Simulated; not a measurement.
Cn, configuration [Rn] 5f14 6d10 7s1 7p1 (a chosen configuration; the ground configuration is not known).

Method: Dirac Kohn-Sham, LDA (Slater exchange, Perdew-Wang correlation), spin-unpolarised, spherical densities, point nucleus; open shells fill j = l - 1/2 first; computed with a radial shooting solver on a logarithmic mesh with Libxc functionals.

Energy parts (eV):
part                       energy
total                 -1292555.44
kinetic                1892656.72
electron-nucleus      -3626849.33
Hartree                 460213.06
exchange-correlation    -18575.89

Orbitals (lengths in bohr, moments of r in powers of bohr; r(max) is where P^2 peaks):
| orbital | occ. | eigenvalue (eV) | <r^2> | r(max) |
|---|---|---|---|---|
| 1s1/2 | 2 | -192821.1 | 0.0001387 | 0.005193 |
| 2s1/2 | 2 | -39186.94 | 0.001974 | 0.03438 |
| 2p1/2 | 2 | -37945.47 | 0.001281 | 0.02250 |
| 2p3/2 | 4 | -27049.61 | 0.002434 | 0.03459 |
| 3s1/2 | 2 | -10481.56 | 0.01311 | 0.09926 |
| 3p1/2 | 2 | -9934.638 | 0.01151 | 0.09055 |
| 3p3/2 | 4 | -7299.364 | 0.01752 | 0.1140 |
| 3d3/2 | 4 | -6536.379 | 0.01281 | 0.08611 |
| 3d5/2 | 6 | -6089.146 | 0.01433 | 0.09181 |
| 4s1/2 | 2 | -2986.093 | 0.05910 | 0.2201 |
| 4p1/2 | 2 | -2730.165 | 0.05762 | 0.2150 |
| 4p3/2 | 4 | -1979.649 | 0.08190 | 0.2580 |
| 4d3/2 | 4 | -1609.201 | 0.07770 | 0.2439 |
| 4d5/2 | 6 | -1488.924 | 0.08455 | 0.2549 |
| 4f5/2 | 6 | -1002.331 | 0.07240 | 0.2081 |
| 4f7/2 | 8 | -966.9601 | 0.07540 | 0.2128 |
| 5s1/2 | 2 | -771.4332 | 0.2285 | 0.4386 |
| 5p1/2 | 2 | -659.4653 | 0.2383 | 0.4436 |
| 5p3/2 | 4 | -443.8890 | 0.3358 | 0.5246 |
| 5d3/2 | 4 | -288.9661 | 0.3793 | 0.5422 |
| 5d5/2 | 6 | -258.7316 | 0.4138 | 0.5650 |
| 5f5/2 | 6 | -76.3926 | 0.5761 | 0.6086 |
| 5f7/2 | 8 | -70.0712 | 0.6048 | 0.6212 |
| 6s1/2 | 2 | -137.9783 | 0.9549 | 0.8707 |
| 6p1/2 | 2 | -98.3875 | 1.101 | 0.9169 |
| 6p3/2 | 4 | -53.9626 | 1.700 | 1.114 |
| 6d3/2 | 4 | -11.5472 | 3.185 | 1.345 |
| 6d5/2 | 6 | -8.3023 | 3.840 | 1.433 |
| 7s1/2 | 1 | -10.6998 | 6.606 | 2.050 |
| 7p1/2 | 1 | -3.6719 | 11.86 | 2.507 |
| 7p3/2 | 0 | -1.1750 | 27.16 | 3.612 |

The highest occupied level is 7p1/2 at -3.672 eV. The density falls to 0.001 e/bohr^3 at r = 4.48 bohr. Summed over all electrons, <r^2> = 82.43 bohr^2, which gives a Langevin (diamagnetic) susceptibility term of -65.3 x 10^-6 cm^3/mol.

Run time: the run behind this needed 0.27 s of wall time on one thread (processor not recorded).
